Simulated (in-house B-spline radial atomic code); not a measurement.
Configurations of Fr VII (Fr6+), with energies counted from [Xe] 4f14 5d10 6s2 (6p1/2)1. Level of theory: Dirac-Hartree-Fock, average of each configuration as written, Fermi nucleus of rms radius 5.6951 fm; calculated with a radial B-spline atomic code at the basis-set limit. Energies include first-order Breit, QED and recoil terms.

Occupations are held fixed; configurations that lie above the ionisation limit could autoionise.

| configuration | E - E(ref) (eV) | highest orbital | its <r> (bohr) |
| --- | --- | --- | --- |
| [Xe] 4f14 5d10 6s1 (6p1/2)1 (7f7/2)1 | 72.256 | 7f7/2 | 5.869 |
| [Xe] 4f14 5d10 6s1 (6p1/2)1 (9d3/2)1 | 78.652 | 9d3/2 | 9.203 |
| [Xe] 4f14 (5d3/2)3 (5d5/2)6 6s2 (6p3/2)1 9s1 | 123.69 | 9s1/2 | 7.197 |
| [Xe] (4f5/2)6 (4f7/2)7 5d10 6s2 (6p1/2)1 9s1 | 308.54 | 9s1/2 | 7.182 |
| [Kr] (4d3/2)3 (4d5/2)6 4f14 5s2 5p6 5d10 6s2 (6p3/2)1 10s1 | 673.78 | 10s1/2 | 9.866 |

**Question.** Order these further configurations by energy, lowest first.
A. [Xe] 4f14 5d10 6s1 (6p1/2)1 (7g9/2)1
B. [Xe] 4f14 5d10 6s1 (6p3/2)1 (9p1/2)1
C. [Kr] (4d3/2)4 (4d5/2)5 4f14 5s2 5p6 5d10 6s2 (6p1/2)1 (8g7/2)1
D. [Xe] 4f14 5d10 6s2 (6p3/2)1
E. [Xe] 4f14 5d10 6s1 (6p1/2)1 (8f5/2)1

**Answer.** D (6.7482 eV), E (78.237 eV), A (79.693 eV), B (82.51 eV), C (638.67 eV).

Run times: 11 timed runs behind this took 1.4 to 1.8 s of wall time each (median 1.7 s), on one thread (processor not recorded).
